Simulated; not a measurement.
Cartesian coordinates in Å:
```
C -0.4795 1.7538 0.2913
N -0.5831 0.3312 0.5173
C -1.7183 -0.0306 1.3223
V 0.5660 -0.7116 -0.4434
N 0.1295 -2.2590 -0.1910
N 2.2699 -0.2198 0.1438
N 0.5235 -0.4392 -2.2661
H -0.4076 2.2944 1.2453
H -1.3542 2.1406 -0.2500
H 0.4170 1.9920 -0.2866
H -1.7662 -1.1116 1.4335
H -2.6557 0.3193 0.8664
H -1.6505 0.4270 2.3194
H 0.2708 -3.2194 0.0961
H 3.0968 -0.6223 -0.2767
H 2.4534 -0.0063 1.1144
H 0.7040 0.4609 -2.6891
H 0.1842 -1.0995 -2.9469
```

Total charge 0; spin multiplicity 1.

(1) List the PBE0/def2-TZVPP orbital energies in eV. (Estimate.)

Answers

(1) The program gave: Occupied: -5365.04, -609.59, -513.49, -513.48, -513.43, -391.27, -390.51, -390.47, -390.22, -278.74, -278.52, -73.30, -46.70, -46.45, -46.37, -24.96, -22.67, -22.43, -21.07, -19.84, -16.95, -13.22, -13.09, -12.89, -12.66, -12.57, -11.77, -10.93, -10.52, -10.40, -10.21, -9.35, -7.98, -7.67, -7.46, -6.73, -6.50. Lowest empty: -1.17, -0.73, 0.17, 0.25, 0.40, 0.57, 1.81, 1.96.
